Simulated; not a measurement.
The numbers below are computed, except where a source is named.
Polarisability of the americium ion Am+, [Rn] 5f7 7s1, at imaginary frequency. Code: a radial shooting solver on a logarithmic mesh with Libxc functionals. Model: scalar-relativistic Kohn-Sham, LDA (Slater exchange, VWN5 correlation), spin-polarised, spherical densities, finite nucleus; open shells are filled with parallel spins first (spin-orbit coupling, left out, can overturn this in heavy ions); Fermi nuclear charge, rms radius 5.9048 fm. Response by self-consistent Sternheimer equations with the Hartree and adiabatic LDA kernel, the relativistic mass of each level held fixed and spin-orbit coupling left out.

w (hartree)  alpha1(iw) (bohr^3)
0.00266                    56.27
0.0143                     55.92
0.0360                     54.05
0.0697                     48.89
0.118                      39.86
0.186                      29.33
0.280                      20.50
0.413                      14.38
0.605                      10.25
0.892                      7.204
1.35                       4.747
2.12                       2.790
3.59                       1.385
6.94                      0.5188
17.5                      0.1156

Static values: alpha1 = 56.28 bohr^3 (8.340 angstrom^3; uncoupled 104.4).

The calculation behind this needed 3.8 s (wall time) on one thread (processor not recorded).
